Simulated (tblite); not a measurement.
Compound: C₄H₅F₂O₃ (doublet state).
Geometry (GFN2-xTB, Å), atoms numbered from 1 in this order:
```xyz
14
C4H5F2O3 angstrom
F      2.8437   -0.3359    0.8746
C      2.1834    0.1144   -0.2243
F      2.9545    1.0576   -0.7689
O      0.9994    0.6772    0.1105
C      0.0044   -0.2351    0.5847
O     -0.3422   -1.1163   -0.4353
C     -1.4256   -0.5485   -1.0749
C     -1.9082    0.5855   -0.2392
O     -1.0984    0.4770    0.9366
H      2.1025   -0.7358   -0.9277
H      0.4030   -0.7894    1.4454
H     -2.0203   -1.2260   -1.6533
H     -1.7387    1.5617   -0.7176
H     -2.9581    0.5130    0.0622
```

Structure optimised with GFN2-xTB, isolated species. This method treats the open shell by occupation alone, without spin polarisation.

Masses are those of the commonest isotopes; rigid-rotor values at the optimised geometry. The values belong to one conformer with, in the numbering `[F:1][CH:2]([F:3])[O:4][C@@H:5]1[O:6][CH:7][CH2:8][O:9]1`, F1–C2–O4–C5 -69°, C2–O4–C5–O6 -64°, O4–C5–O6–C7 -92°, C5–O6–C7–C8 -11°, O6–C7–C8–O9 -6°, C7–C8–O9–C5 21°.

(1) Give the principal moments of inertia and the rotational constants in GHz.

(2) What kind of rotor is it?

(3) Is it planar, by Δ = Ic − Ia − Ib?

Answers

(1) Ia = 131.54, Ib = 517.12, Ic = 523.41 u·Å²; 505379 MHz·u·Å²/I gives 3842, 977.3 and 965.5 MHz, that is A = 3.8421, B = 0.9773, C = 0.9655 GHz.

(2) A near-prolate asymmetric top. Ray's parameter κ = (2B − A − C)/(A − C) = -0.992; −1 is the prolate and +1 the oblate limit.

(3) Not planar: Δ = Ic − Ia − Ib = -125.25 u·Å². For a rigid frame Δ = −2 Σ m c², so Σ m c² = 62.62 u·Å² lies off the ab plane: 6.51 from hydrogen and 56.12 from heavier atoms. The atom farthest from that plane is 1.56 Å away.

For this open shell read J as N, the rotation without spin; fine and hyperfine splittings come on top. Its GFN2-xTB frequencies are all real (lowest 45 cm⁻¹). Zero-point vibration and centrifugal distortion are left out.

The numbers are calculated, not measured.

Wall-clock times with 14 atoms in the input: GFN2-xTB geometry optimisation, 0.55 s; GFN2-xTB harmonic vibrations run, 0.76 s. They ran on one thread of AMD EPYC. The times give a sense of scale, and aren't a controlled comparison. The hosts were shared, so the times are rough.
